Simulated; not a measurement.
Reaction (ligand exchange at the Si–N bond): `N[SiH3]` + `O[CH2][AlH][Cl]` → `[SiH3]O[CH2][AlH][Cl]` + NH₃

Gas-phase electronic energies from the program, PBE0-D4/def2-TZVP geometries. CCSD(T)/CBS adds triple-zeta CCSD(T) − MP2 to the extrapolated MP2 energy (def2 sets, frozen cores). This one scheme is used for every species. Each species was taken in one conformer, which may not be the lowest.

```json
{"species": "`N[SiH3]`", "CCSD/def2-TZVPP energy (Eh)": "-346.73355"}
{"species": "`O[CH2][AlH][Cl]`", "CCSD/def2-TZVPP energy (Eh)": "-817.31598"}
{"species": "`[SiH3]O[CH2][AlH][Cl]`", "CCSD/def2-TZVPP energy (Eh)": "-1107.60197"}
{"species": "NH₃", "CCSD/def2-TZVPP energy (Eh)": "-56.46834"}
```

Question: Work out ΔE.

Answer: ΔE = (-1107.60197) + (-56.46834) − (-346.73355) − (-817.31598) = -0.02078 Eh = -54.6 kJ/mol. CCSD(T)/CBS gives -56.3 kJ/mol.

Largest T1 diagnostic among the species: 0.011.

The D4 term adds −8.1 kJ/mol with B3LYP and −4.7 kJ/mol with PBE0; it sums over pairs of atoms, weighted by their polarisabilities, and B3LYP, whose exchange is more repulsive, gets the larger term. In def2-TZVPP, CCSD(T) changes the Hartree–Fock value by −13.1 kJ/mol (the triples alone add −2.6 kJ/mol) and MP2 changes it by −13.8 kJ/mol.

B3LYP here is the variant with VWN-RPA as its local correlation; programs differ in this.

Wall times of runs on species here (4 to 11 atoms): PBE0-D4/def2-TZVPP single point (4 runs), 0.46 to 3.3 s each; PBE0-D4/def2-TZVP relaxation (4 runs), 2.4 to 46 s each. They ran on 2 to 4 threads of various AMD EPYC, Arm Neoverse and Intel Xeon processors. The hosts were shared, so the times are rough. The program was a development build.
